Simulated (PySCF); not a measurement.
Isomers of C12H8.

All values: PBE0/pcSseg-1 (PySCF) at GFN2-xTB geometries, gas phase, one conformer each. Dipoles and anisotropies that the point group forbids are given as zero.

**Question.** Rank by the lowest IAO charge on any atom, lowest value first.
A. `C#CC1=C2C=CC(=C)C2=CC=C1`
B. `[CH:1]#[C:2]/[CH:3]=[C:4](\[C:5]#[CH:6])[c:7]1[cH:8][cH:9][cH:10][cH:11][cH:12]1` with C3–C4–C7–C8 151°
C. acenaphthylene, `C1=Cc2cccc3cccc1c23`
D. `C#Cc1ccc2cccccc1-2`

**Answer.** A (-0.280 e), D (-0.258 e), B (-0.222 e), C (-0.168 e).

**Question.** Rank by LUMO energy, lowest first.
A. `c1ccc2-c3ccccc3-c2c1`
B. `C#Cc1cccc2c1C=CC2=C`
C. `C1=Cc2cccc3cccc1c23`
D. `C#CC1=CC=C2C=CC=C2C=C1`
E. `C#Cc1cccc2cccc-2c1`

**Answer.** D (-2.51 eV), E (-2.31 eV), C (-2.17 eV), B (-2.00 eV), A (-1.49 eV).

All values together:

| SMILES | μ (D) | HOMO (eV) | LUMO (eV) | lowest IAO charge (e) | highest IAO charge (e) | lowest Hirshfeld charge (e) | highest Hirshfeld charge (e) |
| --- | --- | --- | --- | --- | --- | --- | --- |
| C#Cc1cccc2cccc-2c1 | 0.70 | -5.82 | -2.31 | -0.243 (C) | +0.203 (H) | -0.113 (C) | +0.091 (H) |
| C#Cc1cccc2c1C=CC2=C | 1.26 | -6.37 | -2.00 | -0.280 (C) | +0.203 (H) | -0.110 (C) | +0.092 (H) |
| C1=Cc2cccc3cccc1c23 | 0.37 | -6.40 | -2.17 | -0.168 (C) | +0.157 (H) | -0.056 (C) | +0.054 (H) |
| C#C/C=C(\C#C)c1ccccc1 | 0.70 | -6.47 | -1.95 | -0.222 (C) | +0.206 (H) | -0.099 (C) | +0.097 (H) |
| C#Cc1ccc2cccccc1-2 | 2.13 | -5.72 | -2.31 | -0.258 (C) | +0.200 (H) | -0.122 (C) | +0.087 (H) |
| C#Cc1ccc2cccc-2cc1 | 0.60 | -5.90 | -2.51 | -0.226 (C) | +0.206 (H) | -0.099 (C) | +0.095 (H) |
| c1ccc2c(c1)-c1ccccc1-2 | 0.00 | -5.92 | -1.49 | -0.168 (C) | +0.159 (H) | -0.052 (C) | +0.054 (H) |

Conformers: `[CH:1]#[C:2]/[CH:3]=[C:4](\[C:5]#[CH:6])[c:7]1[cH:8][cH:9][cH:10][cH:11][cH:12]1` with C3–C4–C7–C8 151°.

Time and hardware: 7 timed runs behind this (PBE0/pcSseg-1 NMR shielding; inputs of 20 atoms) took 54 to 61 s of wall time each (median 58 s), on one thread of Arm Neoverse V1 or Intel Xeon Platinum 8488C (where recorded). Some hosts were shared, so the times are rough.
